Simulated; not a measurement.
Values are calculated unless marked as measured or tabulated.
Species: Hs+. Configuration: [Rn] 5f14 6d5 7s2.

Level of theory: scalar-relativistic Kohn-Sham, r2SCAN, spin-polarised, spherical densities, finite nucleus; open shells are filled with parallel spins first (spin-orbit coupling, left out, can overturn this in heavy ions); meta-GGA in the generalised Kohn-Sham scheme; Fermi nuclear charge, rms radius 5.97 fm (estimated from 0.836 A^(1/3) + 0.57 fm) (a radial shooting solver on a logarithmic mesh with Libxc functionals).

Energy parts (eV):
| part | energy |
|---|---|
| total | -1157309.60 |
| kinetic | 1486515.13 |
| electron-nucleus | -3042850.85 |
| Hartree | 416330.63 |
| exchange-correlation | -17304.51 |

Orbitals (lengths in bohr, moments of r in powers of bohr; r(90%) holds 90 % of the orbital's charge):
orbital	occ.	eigenvalue (eV)	<1/r>	r(90%)
1s down	1	-174310.9	170.6	0.0199
1s up	1	-174310.9	170.6	0.0199
2s up	1	-34905.62	40.33	0.0696
2s down	1	-34905.41	40.33	0.0696
2p up	3	-26893.05	29.85	0.0717
2p down	3	-26892.86	29.85	0.0717
3s up	1	-9279.558	14.51	0.169
3s down	1	-9279.536	14.51	0.169
3p up	3	-7124.313	11.66	0.185
3p down	3	-7124.285	11.66	0.185
3d up	5	-5707.777	10.55	0.175
3d down	5	-5707.662	10.55	0.175
4s up	1	-2606.226	6.351	0.350
4s down	1	-2606.098	6.350	0.350
4p up	3	-1906.238	5.277	0.391
4p down	3	-1906.153	5.277	0.391
4d up	5	-1364.168	4.731	0.413
4d down	5	-1364.044	4.731	0.413
4f up	7	-846.2198	4.375	0.408
4f down	7	-846.0873	4.375	0.408
5s up	1	-654.3981	2.971	0.688
5s down	1	-653.9789	2.971	0.688
5p up	3	-425.9906	2.469	0.794
5p down	3	-425.6598	2.468	0.794
5d up	5	-232.1304	2.101	0.920
5d down	5	-231.8666	2.101	0.919
6s up	1	-116.7257	1.310	1.46
6s down	1	-115.3945	1.326	1.44
6p up	3	-59.3582	1.002	1.87
6p down	3	-56.2719	1.023	1.83
5f up	7	-53.7798	1.625	1.23
5f down	7	-53.1521	1.635	1.21
7s up	1	-17.0413	0.5029	3.64
6d up	5	-15.7768	0.6646	2.90
7s down	1	-14.1998	0.4596	3.96
6d down	0	-11.7529	0.6489	3.11

The highest occupied level is 7s down at -14.200 eV. The spin density at the nucleus is 77.8 e/bohr^3 (1s 1.1, 2s -16.3, 3s 8.8, 4s 18.0, 5s 0.3, 6s -243.7, 7s 309.6). The electron density at the nucleus is 2.82e+07 e/bohr^3 (large components only). Spin moment in Bohr magnetons: 5. For comparison, the ionisation energy in NIST's Atomic Spectra Database is 18.2 eV (semi-empirical). In exact Kohn-Sham theory the highest level is minus the ionisation energy, but local and semilocal functionals leave it too shallow, through self-interaction and a potential that decays too fast; potentials with the right tail come closer. Summed over all electrons, <r^2> = 71.23 bohr^2, which gives a Langevin (diamagnetic) susceptibility term of -56.4 x 10^-6 cm^3/mol. The density falls to 0.001 e/bohr^3 at r = 4.29 bohr.

Time and hardware: the run behind this took 0.19 s on one thread (processor not recorded).
